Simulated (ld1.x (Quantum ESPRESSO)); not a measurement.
bismuth TM: all-electron and pseudo phase curves

```json
{
  "Element": "bismuth",
  "Generator": "ld1.x (Quantum ESPRESSO) 7.5",
  "Type": "norm-conserving Troullier–Martins (Kleinman–Bylander form)",
  "Functional": "PBE",
  "Relativity": "scalar-relativistic",
  "Frozen core": "[Xe] 4f14 5d10",
  "Valence charge": "5",
  "Reference configuration": "6s2 6p1 (charge +2)",
  "Partial waves": "6s (bound): rc 1.60 bohr; 6p (bound): rc 2.05 bohr; 6d channel at 0.45 Ry: rc 1.80 bohr",
  "Local potential": "the d channel",
  "Core correction": "a·sin(br)/r model core inside 1.50 bohr"
}
```

The phase is arctan(r·u′/u) with u = r·R(r), unwrapped; energies in Ry, scanned from -4 to 5 Ry. A pole is an energy at which the radial function vanishes at the test radius. The pseudo phase is shifted by a multiple of π to meet the all-electron one at the reference energy, and phase errors are pseudo minus all-electron; the curves can meet again beyond the range given. Levels narrower than the energy grid can be missing from the lists of poles.

For each channel, where are the poles, and over which energies does the pseudopotential scatter like the atom?

| channel | radius (bohr) | reference energy (Ry) | poles, all-electron | poles, pseudo | unbroken range about the reference energy with phases within 0.05 rad | phase error 1 Ry above the reference energy (rad) |
| --- | --- | --- | --- | --- | --- | --- |
| s | 2.25 | -2.26 | 0.07 | 0.07, 3.13 | below 2.1 | +0.001 |
| p | 2.25 | -1.41 | 2.41 | 2.16 | the whole range | -0.008 |
| d | 2.25 | 0.45 | -2.98 | none | 0.1 to 0.6 | +0.584 |

Note: ghost states, extra bound levels that the all-electron valence spectrum of the same l lacks: s at -829.2 eV, p at -398.9 eV. A true bound ghost makes a file unfit for plane-wave use.

Phases in the s channel:

```csv
E (Ry),all-electron,pseudo
-4.00,1.082,1.083
-3.76,1.010,1.011
-3.52,0.908,0.909
-3.28,0.754,0.755
-3.04,0.509,0.510
-2.80,0.130,0.131
-2.56,-0.342,-0.341
-2.32,-0.743,-0.743
-2.08,-1.008,-1.008
-1.84,-1.174,-1.174
-1.60,-1.284,-1.284
-1.36,-1.361,-1.360
-1.12,-1.417,-1.417
-0.88,-1.461,-1.460
-0.64,-1.496,-1.496
-0.40,-1.525,-1.524
-0.16,-1.550,-1.549
0.08,-1.572,-1.571
0.32,-1.591,-1.591
0.56,-1.609,-1.609
0.80,-1.625,-1.627
1.04,-1.641,-1.645
1.28,-1.656,-1.663
1.52,-1.672,-1.683
1.76,-1.687,-1.706
2.00,-1.703,-1.737
2.24,-1.719,-1.788
2.48,-1.736,-1.917
2.72,-1.755,-3.306
2.96,-1.776,-4.610
3.20,-1.800,-4.736
3.44,-1.827,-4.787
3.68,-1.858,-4.820
3.92,-1.896,-4.846
4.16,-1.943,-4.869
4.40,-2.002,-4.891
4.64,-2.081,-4.914
4.88,-2.189,-4.938
```

The run behind this took 1.5 s of wall time on one thread (processor not recorded).
